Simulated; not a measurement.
cis-Ni(NH3)2(tfac)2 (C10H14F6N2NiO4). Charge 0, multiplicity 3. Geometry PBE-D4/def2-SVP.

Cartesian coordinates in Å:
```
Ni -0.781 0.660 -0.696
N -2.712 1.353 -0.276
H -2.666 2.352 -0.033
H -2.982 0.849 0.580
H -3.463 1.214 -0.963
N -0.609 1.342 -2.674
H -0.988 2.247 -2.981
H -1.021 0.601 -3.258
H 0.400 1.348 -2.875
O -0.784 -0.200 1.157
C -0.643 -1.454 1.316
C -0.122 -1.908 2.663
C -0.900 -2.444 0.321
C -1.312 -2.163 -0.988
C -1.607 -3.343 -1.935
F -2.902 -3.310 -2.331
F -1.384 -4.554 -1.376
F -0.842 -3.257 -3.046
O -1.500 -1.032 -1.543
H -0.434 -1.195 3.449
H 0.988 -1.895 2.616
H -0.440 -2.935 2.924
H -0.764 -3.497 0.596
O -0.138 2.404 0.123
C 0.971 2.513 0.737
C 1.129 3.732 1.624
C 2.041 1.575 0.677
C 2.024 0.401 -0.094
C 3.214 -0.571 0.041
F 2.816 -1.681 0.718
F 4.267 -0.047 0.712
F 3.656 -0.970 -1.168
O 1.126 -0.025 -0.886
H 0.605 3.545 2.586
H 0.640 4.605 1.151
H 2.186 3.966 1.849
H 2.934 1.773 1.281
```

Single mean-field runs in def2-TZVP are fitted with def2-universal-jkfit. At HF/STO-3G the charge 0 triplet is spin-contaminated (final ⟨S²⟩ up to 3.37, 2.00 for a pure state).

Estimate the α-spin orbital energies around the gap (eV) with HF/STO-3G, HF/def2-TZVP, LDA (SPW92)/def2-TZVP, PBE-D4/def2-TZVP, revPBE-D4/def2-TZVP.


| orbital | HF/STO-3G | HF/def2-TZVP | LDA (SPW92)/def2-TZVP | PBE-D4/def2-TZVP | revPBE-D4/def2-TZVP |
| --- | --- | --- | --- | --- | --- |
| HOMO−9 | -10.76 | -14.00 | -7.41 | -7.21 | -7.12 |
| HOMO−8 | -10.61 | -13.68 | -6.87 | -6.69 | -6.60 |
| HOMO−7 | -10.20 | -13.45 | -6.51 | -6.30 | -6.21 |
| HOMO−6 | -9.84 | -13.20 | -6.41 | -6.21 | -6.13 |
| HOMO−5 | -8.71 | -12.65 | -6.12 | -5.95 | -5.87 |
| HOMO−4 | -7.43 | -12.26 | -5.98 | -5.81 | -5.74 |
| HOMO−3 | -6.35 | -11.29 | -5.82 | -5.58 | -5.48 |
| HOMO−2 | -5.63 | -11.11 | -5.37 | -5.16 | -5.07 |
| HOMO−1 | -5.13 | -9.14 | -4.63 | -4.60 | -4.54 |
| HOMO | -2.00 | -8.95 | -4.56 | -4.51 | -4.43 |
| LUMO | 5.15 | 2.31 | -2.58 | -2.30 | -2.19 |
| LUMO+1 | 10.10 | 2.46 | -2.49 | -2.21 | -2.09 |
| LUMO+2 | 10.18 | 2.73 | -0.85 | -0.72 | -0.63 |
| LUMO+3 | 12.22 | 3.75 | -0.02 | 0.11 | 0.20 |
| LUMO+4 | 12.94 | 3.89 | 0.37 | 0.62 | 0.71 |
| LUMO+5 | 13.31 | 4.27 | 0.45 | 0.69 | 0.80 |
| β HOMO | -5.09 | -8.90 | -4.72 | -4.67 | -4.59 |
| β LUMO | 5.62 | 2.31 | -3.10 | -2.63 | -2.50 |

Timing: 5 timed runs behind this (inputs of 37 atoms) took 5.5 to 7.5 s of wall time each (median 7 s), on one NVIDIA H100 GPU, with 2 threads of AMD EPYC 7R13. Among them: PBE-D4/def2-TZVP single point, 7.5 s; revPBE-D4/def2-TZVP single point, 7.5 s. Launch command: `dft run in.yaml --threads 2 --pin off --events-out ev --progress --plain --max-ram 22528MiB --backend cuda --devices 0, --max-vram 18GiB`. This isn't a like-for-like benchmark. The hosts and some GPUs were shared, and the program was a development build.
